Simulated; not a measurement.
**One elementary step**

Start structure (BAsH6SO2, singlet), relaxed at PBE0-D4/def2-TZVP:

```json
{"atom": "B1", "x (Å)": "0.1616", "y (Å)": "0.0290", "z (Å)": "-1.5082"}
{"atom": "S2", "x (Å)": "0.5981", "y (Å)": "0.1215", "z (Å)": "-3.2817"}
{"atom": "O3", "x (Å)": "-1.1232", "y (Å)": "-0.1770", "z (Å)": "-1.1404"}
{"atom": "O4", "x (Å)": "1.1319", "y (Å)": "0.1674", "z (Å)": "-0.5517"}
{"atom": "H5", "x (Å)": "0.2318", "y (Å)": "1.1465", "z (Å)": "2.6157"}
{"atom": "As6", "x (Å)": "-0.5718", "y (Å)": "-0.1032", "z (Å)": "2.3159"}
{"atom": "H7", "x (Å)": "-0.6550", "y (Å)": "-0.0665", "z (Å)": "-3.7206"}
{"atom": "H8", "x (Å)": "-1.2265", "y (Å)": "-0.2042", "z (Å)": "-0.1770"}
{"atom": "H9", "x (Å)": "2.0146", "y (Å)": "0.3109", "z (Å)": "-0.8974"}
{"atom": "H10", "x (Å)": "0.5830", "y (Å)": "-1.0350", "z (Å)": "2.6251"}
{"atom": "H11", "x (Å)": "-1.1444", "y (Å)": "-0.1895", "z (Å)": "3.7204"}
```

The step: BH₃SO₂ ([OH][B]([OH])[SH]) + AsH₃ → BAsH₄O₂ ([OH][B]([OH])[AsH2]) + H₂S; bonds formed: B1–As6, S2–H5; bonds broken: B1–S2, H5–As6. Program: an electronic-structure code. Basis: def2-TZVPP and def2-QZVPP. Cores are frozen in the correlated methods. Filled d shells of the heavier atoms are correlated. The def2 sets are not built for correlating such inner shells, so the correlated values are less sure here. Extrapolation: Hartree–Fock as exp(−7.88 √X), correlation as X^−2.97. Energies below are by CCSD(T) at an estimated basis limit (MP2 extrapolated from triple and quadruple zeta, plus CCSD(T) − MP2 in triple zeta).

Task: What are the electronic barrier and the energy of the step, from the start structure to the end structure? (To be estimated.)

Result: By the calculation: Barrier 215.6 kJ/mol; step energy 51.0 kJ/mol (uphill); reverse barrier, their difference, 164.6 kJ/mol. Barrier and step energy count from the start structure, the reverse barrier from the end structure.

The saddle point: One imaginary mode of 828i cm⁻¹.
```
  pair  start (Å)  saddle (Å)  end (Å)
B1–As6       3.90        2.30     2.05
 S2–H5       6.00        1.67     1.34
 B1–S2       1.83        2.18     4.37
H5–As6       1.52        1.91     4.67
```

Zero-point energy (harmonic, PBE0-D4): ZPE is 176.3 kJ/mol at the start and 168.0 kJ/mol at the saddle, so the barrier goes from 215.6 to 207.3 kJ/mol.

No T1 diagnostic of these runs exceeds 0.013.

Labels in which every atom is bracketed show which atoms are joined, not bond orders.

For scale, one of the runs: CCSD(T)/def2-TZVPP, 267 basis functions, launched by `dft run in.yaml --threads 8 --pin off --events-out ev --progress --plain --max-ram 19148MiB`. Time: 3.6 min of wall clock on 8 CPU threads of an Arm Neoverse V1; the host was shared. Peak host memory: 7 GiB.
